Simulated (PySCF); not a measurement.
# Core-level binding energies of Cu(py)Me

Cu(py)Me, C₆H₈CuN (singlet state).
Cartesian coordinates in Å at the PBE0-D3(BJ)/def2-SVP level; atoms count from 1:
```
atom  x, y, z in Å
Cu1    0.016   -0.001   -1.874
N2     0.000   -0.001    0.071
C3     0.041    1.151    0.756
C4     0.033    1.194    2.145
C5    -0.021   -0.003    2.854
C6    -0.065   -1.200    2.142
C7    -0.053   -1.153    0.753
H8     0.083    2.066    0.160
H9     0.070    2.157    2.657
H10   -0.029   -0.004    3.946
H11   -0.108   -2.164    2.652
H12   -0.087   -2.068    0.156
C13    0.022   -0.001   -3.781
H14   -1.002    0.055   -4.191
H15    0.484   -0.919   -4.188
H16    0.584    0.856   -4.193
```

Method: delta-SCF UKS SCAN, pcX-2 on the ionised atom (unc-x2c-TZVPall on a metal), pcseg-1 elsewhere, spin-free X2C (PySCF 2.14.0). These are vertical core ionisation energies against the vacuum level, from separate self-consistent calculations with and without the core hole.

Task: Give the core binding energies atom by atom.

Result: 
```json
{"atom(s)": "Cu1", "environment": "copper bonded to C and N", "level": "Cu 2p3/2", "binding energy (eV)": "936.95", "2p1/2 (eV)": "957.60", "above the level's lowest (eV)": "0.00", "count": "1"}
{"atom(s)": "C3/C7", "environment": "carbon bonded to C, N and H", "level": "C 1s", "binding energy (eV)": "291.71", "2p1/2 (eV)": "–", "above the level's lowest (eV)": "+3.70", "count": "2"}
{"atom(s)": "C13", "environment": "carbon bonded to Cu and 3 H", "level": "C 1s", "binding energy (eV)": "288.01", "2p1/2 (eV)": "–", "above the level's lowest (eV)": "0.00", "count": "1"}
```

The listed C 1s values span 3.70 eV, from C13 (bonded to 3 H and Cu) to C3/C7 (bonded to N, C and H).

Task: Express the binding energy of Cu 2p3/2 of Cu1 in atomic units and per mole.

Result: 936.95 eV = 34.4323 Eh = 90402 kJ/mol.

Task: Which photon wavelength matches the Cu 2p3/2 of Cu1 threshold?

Result: λ = hc/E = 12398.42 eV Å / 936.95 eV = 13.233 Å.

The first atom of each set that the bonding makes equivalent was ionised and stands for the set. The list is incomplete; no value stands for C 1s of C4, C5, C6 (hole states with ⟨S²⟩ of 1 or more are left out). Spin contamination (⟨S²⟩ against 0.75 for a pure doublet) is marked for C 1s of C3/C7 (0.91), which makes this value less certain. Spin–orbit coupling isn't in the SCF: each 2p doublet comes from a relaxed spin-free hole plus a matrix of the shell (mean-field spin–orbit coupling and the ground-state 2p splitting), with 2p3/2 averaged over its two sublevels. 2p1/2 minus 2p3/2 (ligand field included): Cu 20.65 eV. Satellites of the metal's 2p lines aren't described. No level of nitrogen is listed. Isolated species at its PBE0-D3(BJ)/def2-SVP geometry, gas phase. Metal 2p energies of this one-determinant scheme are less reliable than its 1s energies.

Run time: the PySCF run behind this (16 atoms in its input) took 4.7 min (wall time) on one thread of Arm Neoverse V1, with a peak memory of 0.83 GiB. The host was shared with other jobs.
